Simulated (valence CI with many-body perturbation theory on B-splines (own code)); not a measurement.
Results of a calculation; reference values are marked as such.
# Hyperfine factors and g values of Cn LXII

Method: valence CI with perturbative core correlation (CI+MBPT): five valence electrons over a frozen Dirac-Fock core [Kr] 4d10, radial functions for each j: 7 s, 7 p, 7 d, 7 f, 4 g, 2 h, with the one-electron correlation potential Σ1 (screened to all orders), the two-electron term Σ2, the three-electron term Σ3, Breit, model QED; selected single and double excitations, second order for the rest (own B-spline code, finite nucleus).

No measured spectrum was set against this ion. As an estimate, large intervals hold to a few tenths of a per cent, small ones and those within an open d or f shell to about a per cent. Among the levels kept, up to 450 cm⁻¹ of a level comes from second order outside the variational space, and about a tenth of that is noise between levels of different J, which matters for small intervals. Only levels of the ground parity were solved; by the run's estimate the other parity begins above the list, which can be wrong where configurations are misplaced. The start configuration was taken from a lighter ion of the sequence.

A/g_I is the dipole constant over the nuclear g factor μ/I (μ in nuclear magnetons, uniformly magnetised nucleus), B/Q the quadrupole constant per barn. Both hold the static response of the core; the bare values leave it out. Large factors of s and p1/2 electrons are usually good to 5 to 10 %; those of open d and f shells near neutrality can be off by tens of per cent, and small factors of p3/2, d and f electrons come from cancelling terms and can be off by a factor of two or in sign, in half-filled shells by more. B is blank for J = 1/2, where it vanishes, and for nearly pure S terms. Energies count from the lowest level.

Levels are named by their leading jj configuration (3d3/2^4 stands for four electrons in 3d with j = 3/2), which in mixed levels can hold well under half, so a name can repeat and another be missing. Letters in brackets count levels of one name in rising energy.

```tsv
Level	E (cm⁻¹)	g	A/g_I (MHz)	A/g_I bare	B/Q (MHz/b)	B/Q bare
(4f5/2^5) J=5/2	0	0.786	29600	28900	-32100	-28800
(4f5/2^4 4f7/2) J=7/2 [a]	305550	0.989	20000	20500	-26500	-24000
(4f5/2^4 4f7/2) J=5/2 [a]	319690	0.909	24300	24400	-19200	-16900
(4f5/2^4 4f7/2) J=3/2 [a]	328530	0.827	29200	29100	-9870	-8500
(4f5/2^4 4f7/2) J=1/2	350300	0.024	66600	61500		
(4f5/2^4 4f7/2) J=15/2	353210	0.983	21300	22000	8070	6240
(4f5/2^4 4f7/2) J=9/2 [a]	367880	0.998	20300	21000	-9090	-8430
(4f5/2^4 4f7/2) J=11/2 [a]	380840	0.989	21000	21700	697	250
(4f5/2^4 4f7/2) J=13/2	387580	0.980	21400	22100	-621	-1120
(4f5/2^4 4f7/2) J=7/2 [b]	410880	1.030	18900	19900	2720	2340
(4f5/2^4 4f7/2) J=9/2 [b]	437230	1.035	19100	20200	22000	19400
(4f5/2^4 4f7/2) J=5/2 [b]	454980	1.188	12000	14100	6910	5900
(4f5/2^4 4f7/2) J=11/2 [b]	470380	1.057	18500	19800	43700	38500
(4f5/2^4 4f7/2) J=3/2 [b]	477430	1.431	-147	3220	19100	16700
(4f5/2^4 4f7/2) J=7/2 [c]	590960	1.196	12100	14200	49300	43400
(4f5/2^3 4f7/2^2) J=9/2 [a]	643090	1.054	16600	17400	-21500	-19400
(4f5/2^3 4f7/2^2) J=5/2 [a]	657750	0.922	24100	24400	-20800	-18500
(4f5/2^3 4f7/2^2) J=15/2 [a]	665500	1.043	18600	19700	-3600	-3900
(4f5/2^3 4f7/2^2) J=7/2 [a]	666260	1.083	15100	16000	-1220	-1080
(4f5/2^3 4f7/2^2) J=3/2 [a]	672120	0.784	29900	29200	628	386
(4f5/2^3 4f7/2^2) J=11/2 [a]	673680	1.046	17700	18600	-13800	-12400
(4f5/2^3 4f7/2^2) J=1/2	674300	0.159	64500	61200		
(4f5/2^3 4f7/2^2) J=13/2 [a]	681400	1.041	18400	19400	-9300	-8640
(4f5/2^3 4f7/2^2) J=17/2 [a]	682670	1.015	19500	20300	19300	16700
(4f5/2^3 4f7/2^2) J=5/2 [b]	695870	1.175	10800	12300	1000	1020
(4f5/2^3 4f7/2^2) J=7/2 [b]	707910	0.969	22300	23000	-1700	-1550
(4f5/2^3 4f7/2^2) J=9/2 [b]	710700	1.075	16500	17700	17200	15000
(4f5/2^3 4f7/2^2) J=21/2	717380	1.020	19600	20600	40700	35500
(4f5/2^3 4f7/2^2) J=15/2 [b]	717650	1.002	20000	20800	4040	3520
(4f5/2^3 4f7/2^2) J=19/2	719070	1.020	19500	20400	30800	26800
(4f5/2^3 4f7/2^2) J=3/2 [b]	720900	1.608	-11500	-7880	12400	10900
(4f5/2^3 4f7/2^2) J=9/2 [c]	724520	1.033	18700	19700	254	148
(4f5/2^3 4f7/2^2) J=17/2 [b]	726170	0.992	20900	21600	-267	-214
(4f5/2^3 4f7/2^2) J=11/2 [b]	728510	0.994	20800	21600	-312	-385
(4f5/2^3 4f7/2^2) J=13/2 [b]	728620	0.997	21000	21900	1670	1380
(4f5/2^3 4f7/2^2) J=13/2 [c]	737330	1.007	19700	20500	103	130
(4f5/2^3 4f7/2^2) J=9/2 [d]	747640	1.034	19200	20300	2640	2170
(4f5/2^3 4f7/2^2) J=11/2 [c]	748650	1.128	14200	15700	33500	29400
(4f5/2^3 4f7/2^2) J=5/2 [c]	756140	0.852	27600	27600	15500	13600
(4f5/2^3 4f7/2^2) J=15/2 [c]	764360	1.056	17700	18800	11300	9330
```

The calculation behind this took 7.5 min on one thread of Intel Xeon Platinum 8488C (Sapphire Rapids). The host was shared, so the time is rough.
